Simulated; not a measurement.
Input (HF/def2-TZVP):

Input:
```yaml
crystal:
  periodic: [false, false, false]
  atoms:
    - {symbol: Ni, position_ang: [-0.00000000, -0.00000000, -1.23743486]}
    - {symbol: Br, position_ang: [0.00000000, 0.00000000, 0.98994789]}
basis:
  gaussian:
    orbitals: def2-TZVP
hamiltonian:
  xc: {name: HF}
magnetization: {spin_polarized: true, initial_magnetization: 1}
relax: {f_tol: 0.003, max_steps: 100}
```

Output:

```
Functional definition: HF
integrals: 0.03 GiB planned
824 factors; integrals over basis functions are off by at most 2.7e-4 eV
mean field: 0.41 GiB planned
mean field evaluation 1: about -110981.9462 eV, gradient 8.5e1 eV
mean field evaluation 2: about -110981.9468 eV, gradient 8.5e1 eV
mean field evaluation 4: about -110998.0829 eV, gradient 1.4e1 eV
mean field evaluation 8: about -111002.8427 eV, gradient 1.3e0 eV
mean field evaluation 16: about -111002.8652 eV, gradient 1.2e0 eV
mean field evaluation 32: about -111002.8828 eV, gradient 8.2e-3 eV
mean field evaluation 64: about -110990.0441 eV, gradient 4.3e1 eV
mean field evaluation 96: about -111002.4939 eV, gradient 2.9e1 eV
mean field evaluation 128: about -111002.0088 eV, gradient 4.0e-1 eV
mean field evaluation 160: about -111003.2765 eV, gradient 1.3e0 eV
mean field evaluation 192: about -111000.9454 eV, gradient 1.0e0 eV
mean field evaluation 224: about -110999.4625 eV, gradient 3.7e1 eV
mean field evaluation 256: about -110999.8979 eV, gradient 2.1e1 eV
mean field -111003.62658558 eV, -4079.3080360597 hartree, gradient 8.9e-6 eV, S^2 1.729467; 9 other end points of the search recorded, 0 dependent functions left out
the calculation of the forces begins
reference -111003.62658558 eV, -4079.3080360597 hartree; 32, 31 occupied and 61, 62 virtual orbitals, 824 factors
relax step   1: F+E_penalty+E_count = -111003.62658558 eV  Δ(F+E_penalty+E_count) = +0.000e0 eV  max|allowed force component| = 1.755e0 eV/Å  Δτ_max = 0.0000 Å  (708 SCF iters, accepted)
these checks for a lower state are left out or cut short: starts, cluster_reference, orbital_swaps, neighbouring_geometries, increment
integrals: 0.03 GiB planned
824 factors; integrals over basis functions are off by at most 4.6e-4 eV
mean field: 0.41 GiB planned
mean field evaluation 288: about -111003.7063 eV, gradient 2.6e0 eV
mean field -111003.73015680 eV, -4079.3118422316 hartree, gradient 8.6e-6 eV, S^2 1.738450; 1 other end points of the search recorded, 0 dependent functions left out
the calculation of the forces begins
reference -111003.73015680 eV, -4079.3118422316 hartree; 32, 31 occupied and 61, 62 virtual orbitals, 824 factors
relax step   2: F+E_penalty+E_count = -111003.73015680 eV  Δ(F+E_penalty+E_count) = -1.036e-1 eV  max|allowed force component| = 2.890e-1 eV/Å  Δτ_max = 0.0532 Å  (93 SCF iters, accepted)
these checks for a lower state are left out or cut short: starts, cluster_reference, orbital_swaps, neighbouring_geometries, increment
integrals: 0.03 GiB planned
824 factors; integrals over basis functions are off by at most 5.0e-4 eV
mean field: 0.41 GiB planned
mean field -111003.73400609 eV, -4079.3119836905 hartree, gradient 4.1e-6 eV, S^2 1.740141; 1 other end points of the search recorded, 0 dependent functions left out
the calculation of the forces begins
reference -111003.73400609 eV, -4079.3119836905 hartree; 32, 31 occupied and 61, 62 virtual orbitals, 824 factors
relax step   3: F+E_penalty+E_count = -111003.73400609 eV  Δ(F+E_penalty+E_count) = -3.849e-3 eV  max|allowed force component| = 2.131e-2 eV/Å  Δτ_max = 0.0126 Å  (93 SCF iters, accepted)
these checks for a lower state are left out or cut short: starts, cluster_reference, orbital_swaps, neighbouring_geometries, increment
integrals: 0.03 GiB planned
824 factors; integrals over basis functions are off by at most 5.0e-4 eV
mean field: 0.41 GiB planned
mean field evaluation 320: about -111003.7340 eV, gradient 2.2e-5 eV
mean field -111003.73402858 eV, -4079.3119845170 hartree, gradient 5.7e-6 eV, S^2 1.740276; 1 other end points of the search recorded, 0 dependent functions left out
the calculation of the forces begins
reference -111003.73402858 eV, -4079.3119845170 hartree; 32, 31 occupied and 61, 62 virtual orbitals, 824 factors
relax step   4: F+E_penalty+E_count = -111003.73402858 eV  Δ(F+E_penalty+E_count) = -2.249e-5 eV  max|allowed force component| = 1.039e-4 eV/Å  Δτ_max = 0.0011 Å  (77 SCF iters, accepted)
integrals: 0.03 GiB planned
824 factors; integrals over basis functions are off by at most 5.0e-4 eV
mean field: 0.41 GiB planned
mean field evaluation 352: about -111002.9309 eV, gradient 1.3e0 eV
mean field evaluation 384: about -111003.6498 eV, gradient 6.1e-1 eV
mean field evaluation 416: about -111002.1805 eV, gradient 1.0e0 eV
mean field evaluation 448: about -111003.6565 eV, gradient 5.9e-1 eV
mean field evaluation 480: about -111003.2488 eV, gradient 1.2e0 eV
mean field evaluation 512: about -111000.7400 eV, gradient 5.9e0 eV
mean field evaluation 544: about -111003.7163 eV, gradient 3.7e0 eV
mean field evaluation 576: about -111003.7340 eV, gradient 5.7e-6 eV
mean field -111003.73402858 eV, -4079.3119845170 hartree, gradient 5.7e-6 eV, S^2 1.740276; 7 other end points of the search recorded, 0 dependent functions left out
the calculation of the forces begins
reference -111003.73402858 eV, -4079.3119845170 hartree; 32, 31 occupied and 61, 62 virtual orbitals, 824 factors
Total energy: -111003.73402858 eV, -4079.3119845170 hartree
Atom 0 at    -0.000000     0.000000    -1.304300 Å, force    -0.000000     0.000000    -0.000104 eV/Å
Atom 1 at     0.000000    -0.000000     1.056813 Å, force    -0.000000    -0.000000     0.000104 eV/Å
Dipole moment:    -0.000000    -0.000000    -0.834126 e Å
```

The spin state was set by rule; other spins were not relaxed.

The determinant is spin-contaminated: <S^2> is 1.74 against 0.75 for a pure state.
